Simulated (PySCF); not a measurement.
Species: CrCp(SnMe3)(CO)3, C₁₁H₁₄CrO₃Sn (singlet state).
Geometry (PBE0-D3(BJ)/def2-SVP, Å), atoms numbered from 1 in this order:
```
atom  x, y, z in Å
Cr1   -1.2837   -0.0013    0.3353
C2    -2.0908   -0.6666    2.2239
C3    -2.0503    0.7594    2.2039
C4    -0.6941    1.1562    2.0823
C5     0.1066   -0.0191    2.0321
C6    -0.7600   -1.1440    2.1156
H7    -2.9854   -1.2811    2.3117
H8    -2.9080    1.4268    2.2718
H9    -0.3286    2.1811    2.0407
H10    1.1942   -0.0512    2.0041
H11   -0.4523   -2.1884    2.1037
Sn12   1.1277   -0.0091   -0.9413
C13    2.2251   -1.7818   -0.3679
C14    0.9011    0.0056   -3.0836
C15    2.2296    1.7513   -0.3397
H16    3.2055   -1.7827   -0.8667
H17    1.6665   -2.6752   -0.6807
H18    2.3838   -1.8220    0.7191
H19    0.3597   -0.8949   -3.4065
H20    0.3344    0.8952   -3.3925
H21    1.8866    0.0232   -3.5714
H22    1.6779    2.6501   -0.6495
H23    2.3787    1.7806    0.7492
H24    3.2145    1.7529   -0.8297
C25   -1.1357    1.4857   -0.7057
O26   -1.1117    2.4717   -1.3090
C27   -2.9635   -0.0082   -0.3487
O28   -4.0375   -0.0111   -0.7614
C29   -1.1305   -1.5047   -0.6816
O30   -1.1032   -2.4996   -1.2704
```

Method: PySCF 2.14.0, PBE0-D3(BJ)/def2-SVP geometry optimisation, gas phase, def2 core potentials past Kr.

Q: Which atoms are bound to Cr1, and at what distances?

A: 9 atoms: C27 1.814 Å, C25 1.821 Å, C29 1.822 Å, C3 2.158 Å, C2 2.159 Å, C4 2.177 Å, C6 2.179 Å, C5 2.194 Å, Sn12 2.728 Å. The nearest atom not counted as bound is H8, at 2.90 Å (others tie with it).

Q: List the angles at Cr1, the widest 15.

A: 
```tsv
angle	degrees	distance of the outer atoms (Å)
C5–Cr1–C27	151.5	3.89
C6–Cr1–C25	151.1	3.88
C4–Cr1–C29	149.8	3.86
C3–Cr1–C29	143.5	3.78
C2–Cr1–C25	141.4	3.76
C2–Cr1–Sn12	137.6	4.56
C3–Cr1–Sn12	136.1	4.54
Sn12–Cr1–C27	129.9	4.13
C4–Cr1–C27	123.7	3.52
C6–Cr1–C27	121.9	3.50
C5–Cr1–C25	113.4	3.36
C5–Cr1–C29	111.8	3.33
C25–Cr1–C29	110.4	2.99
C2–Cr1–C29	105.4	3.17
C3–Cr1–C25	103.6	3.14
```

Q: Describe the arrangement about Cr1 in numbers.

A: Angles from 38.0° to 151.5°. Some of the bound atoms are bonded to each other. The Cr–C distances aren't all alike: 1.814 to 2.194 Å.

Q: Which atoms are bound to Sn12, and at what distances?

A: 4 atoms: C14 2.154 Å, C15 2.162 Å, C13 2.162 Å, Cr1 2.728 Å. The nearest atom not counted as bound is C29, at 2.72 Å (others tie with it).

Q: List the angles at Sn12.

A: 
| angle | degrees | distance of the outer atoms (Å) |
| --- | --- | --- |
| Cr1–Sn12–C14 | 111.9 | 4.06 |
| C13–Sn12–C15 | 109.6 | 3.53 |
| Cr1–Sn12–C13 | 109.1 | 4.00 |
| C14–Sn12–C15 | 108.9 | 3.51 |
| C13–Sn12–C14 | 108.8 | 3.51 |
| Cr1–Sn12–C15 | 108.5 | 3.98 |

Q: What is the shape at Sn12?

A: Tetrahedral: angles from 108.5° to 111.9°; τ4 = (360° − α − β)/141° = 0.98 with α and β the two widest (0 for a square, 1 for a tetrahedron).

Q: What are the other bond lengths?

A: C2–C3 and 4 like bonds 1.422 Å; C25–O26, C29–O30 1.156 Å; C27–O28 1.150 Å. (A selection.)

Q: Give some angles away from the centre.

A: Cr1–C2–C3 70.7°, C3–C2–C6 108.0°, Cr1–C4–C3 70.2°, Cr1–C25–O26 175.1°, Cr1–C27–O28 178.9°.

Q: What are the rotational constants (commonest isotopes, rigid rotor)?

A: A = 570.6, B = 332.8, C = 320.0 MHz: an asymmetric top.

Point group: near Cs, missed by 0.13 Å at most; the miss may be what the optimiser left on a soft mode. Charge 0, singlet. Stationary, but not proved a minimum.

Time and hardware: the PBE0-D3(BJ)/def2-SVP geometry optimisation behind this (30 atoms in its input) took 14 min of wall time on 2 threads of Intel Xeon Platinum 8259CL, with a peak memory of 3.4 GiB. The host was shared, so the time is rough.
